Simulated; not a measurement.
Someone proposes this structure and relaxes it. Zn(Me)2, multiplicity 3.

```xyz
9

Zn    -0.0200    -0.0132     0.0003
C      1.5958     0.2179    -1.2987
H      2.3098    -0.5747    -1.1864
H      2.1358     1.1573    -1.0823
H      1.2260     0.2716    -2.2993
C     -1.5868    -0.2432     1.2776
H     -2.1530    -1.1517     1.0889
H     -2.2627     0.5926     1.2078
H     -1.2450    -0.2566     2.2921
```
Charge 0, spin multiplicity 3.

Task: What does the optimisation end at, by PBE0/def2-TZVP, unrestricted?

Result: After 29 energy evaluations the energy has fallen by 208.6 kJ/mol and the intended bonds are there, in a shape that is bent, 87°. The end point (C2): minimum.

Final distances Zn1–C2 2.175 Å, Zn1–C6 2.176 Å; angles at Zn1 87°.

At this level the state lies 291.1 kJ/mol above the end found at multiplicity 1. At the end point <S²> = 2.01. Bonds are judged by distance (1.2 times the sum of covalent radii, 1.32 for bridging hydrogen, 1.5 where pieces are held stiffly; atoms across a flat four-ring of two O, N, S or halogen bridges, and doubly bridged s-block atoms, are not joined).
